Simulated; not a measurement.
Values are calculated unless marked as measured or tabulated.
All-electron atom: the californium ion Cf41+ in [Kr] 4d10 4f11 (the NIST ground configuration).

Level of theory: scalar-relativistic Kohn-Sham, SCAN, spin-polarised, spherical densities, finite nucleus; open shells are filled with parallel spins first (spin-orbit coupling, left out, can overturn this in heavy ions); meta-GGA in the generalised Kohn-Sham scheme; Fermi nuclear charge, rms radius 5.84 fm (estimated from 0.836 A^(1/3) + 0.57 fm) (a radial shooting solver on a logarithmic mesh with Libxc functionals).

Energy parts (eV):
total: -870303.23
kinetic: 1056715.60
electron-nucleus: -2140333.95
Hartree: 226073.65
exchange-correlation: -12758.54

Orbitals (lengths in bohr, moments of r in powers of bohr; r(max) is where P^2 peaks):
orbital,occ.,eigenvalue (eV),r(max)
1s up,1,-137192.1,0.007209
1s down,1,-137192.2,0.007209
2s up,1,-27580.81,0.04366
2s down,1,-27580.48,0.04366
2p up,3,-22662.46,0.03804
2p down,3,-22662.14,0.03804
3s up,1,-8237.468,0.1239
3s down,1,-8233.371,0.1239
3p up,3,-6884.710,0.1282
3p down,3,-6879.832,0.1282
3d up,5,-5825.433,0.1053
3d down,5,-5821.134,0.1052
4s up,1,-3217.778,0.2727
4s down,1,-3209.442,0.2728
4p up,3,-2761.968,0.2928
4p down,3,-2754.243,0.2929
4d up,5,-2348.688,0.2929
4d down,5,-2340.930,0.2931
4f up,7,-1942.214,0.2469
4f down,4,-1933.242,0.2470

The highest occupied level is 4f down at -1933.2 eV. The electron density at the nucleus is 1.146e+07 e/bohr^3 (large components only).

The calculation behind this took 0.22 s on one thread (processor not recorded).
